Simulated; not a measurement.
Trial structure: H2P (charge +1), multiplicity 3.

```xyz
3

P     -0.0237     0.5286     0.0030
H     -1.1348    -0.2899    -0.0011
H      1.1584    -0.2387    -0.0020
```
Charge +1, spin multiplicity 3.

Level of theory: PBE/def2-TZVP, unrestricted as run.

After 4 energy evaluations the energy has fallen by 2.32 kcal/mol and the intended bonds are there. The end point (C2v): minimum.

Final geometry:
```xyz
3

P     -0.0113     0.4593     0.0026
H     -1.2457    -0.2603    -0.0009
H      1.2569    -0.1991    -0.0018
```

At this level the state lies 12.8 kcal/mol above the end found at multiplicity 1. At the end point <S²> = 2.00. Bonds are judged by distance (1.2 times the sum of covalent radii, 1.32 for bridging hydrogen, 1.5 where pieces are held stiffly; atoms across a flat four-ring of two O, N, S or halogen bridges, and doubly bridged s-block atoms, are not joined).
